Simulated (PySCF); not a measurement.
AlH₅O₃, neutral, multiplicity 1. Atoms are numbered in the order given.

```xyz
9

Al     0.4645     0.3812     0.0000
H      2.0002     0.7635     0.0000
O     -0.4428     0.4840     1.4799
H     -0.3543     1.1528     2.1622
O     -0.4428     0.4840    -1.4799
H     -0.3543     1.1528    -2.1622
O      0.0918    -1.5700     0.0000
H     -0.4896    -1.6046    -0.7842
H     -0.4896    -1.6046     0.7842
```

Coordinates come from a B3LYP-D3(BJ)/def2-SVP optimisation. The values are those of a single conformer.

These are PBE0/pcSseg-1 (PySCF) values and carry that method's errors.

GIAO shieldings, no solvent; atoms alike by connectivity are averaged. δ = σ(ref) − σ: ¹H against TMS (σ = 31.56 ppm); ¹⁷O against H2O (σ = 334.2 ppm), references at their B3LYP-D3(BJ)/def2-TZVP geometries, non-relativistic.

Computed chemical shifts:
| nucleus | atoms | count | δ (ppm) |
|---|---|---|---|
| ¹H | H8, H9 | 2 | 4.31 |
| ¹H | H2 | 1 | 4.20 |
| ¹H | H4, H6 | 2 | 1.47 |
| ¹⁷O | O7 | 1 | 56.3 |
| ¹⁷O | O3, O5 | 2 | 34.0 |
